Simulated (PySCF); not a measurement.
# AsAt at UHF-SCS-MP2

Level: UHF-SCS-MP2. As cc-pVDZ-PP with ECP10, At cc-pVDZ-PP with ECP60; scalar-relativistic core potentials (PySCF 2.14).

```json
{"state": "³Σ⁻ (triplet), unpaired electrons π ↑↑", "bond length": "2.632 Å", "harmonic wavenumber": "232 cm⁻¹", "force constant": "1.76 mdyn/Å", "rotational constant Be": "0.04406 cm⁻¹", "well depth De to As + At": "1.47 eV", "dissociation energy D0": "1.46 eV"}
```

Correlated steps freeze 8 core orbitals. Correlated levels converge slowly with the basis: in double zeta they bind strong bonds too weakly, by up to about 1 eV, and carry superposition errors of some tenths. Spin–orbit coupling is left out, which matters for elements this heavy, above all for dissociation energies. The state is the lowest determinant that a PBE0 search found; another state may lie lower at other levels.
